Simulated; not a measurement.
Coulomb parameter of the 6d shell of the seaborgium ion Sg3+ in the model configuration [Rn] 5f14 6d2 7s1, as a second difference U = [E(n + 1) + E(n - 1) - 2 E(n)] / (1)^2 with all orbitals relaxed. "Bare": the charge of the atom changes with n. "Screened": the 7s shell takes up the change at fixed total charge, which measures U(6d,6d) + U(7s,7s) - 2 U(6d,7s). All-electron calculation, scalar-relativistic Kohn-Sham, PBE, spin-unpolarised, spherical densities, finite nucleus; Fermi nuclear charge, rms radius 5.97 fm (estimated from 0.836 A^(1/3) + 0.57 fm). Program: a radial shooting solver on a logarithmic mesh with Libxc functionals. Estimate both.

Answer. U(bare) = 10.805 eV, U(screened by 7s) = 0.425 eV, against the Slater integral F0(6d,6d) = 12.614 eV with frozen orbitals.

Run times: 5 timed runs behind this needed 0.24 to 0.25 s of wall time each (median 0.25 s), on one thread of Arm Neoverse N1. The hosts were shared, so the times are rough.
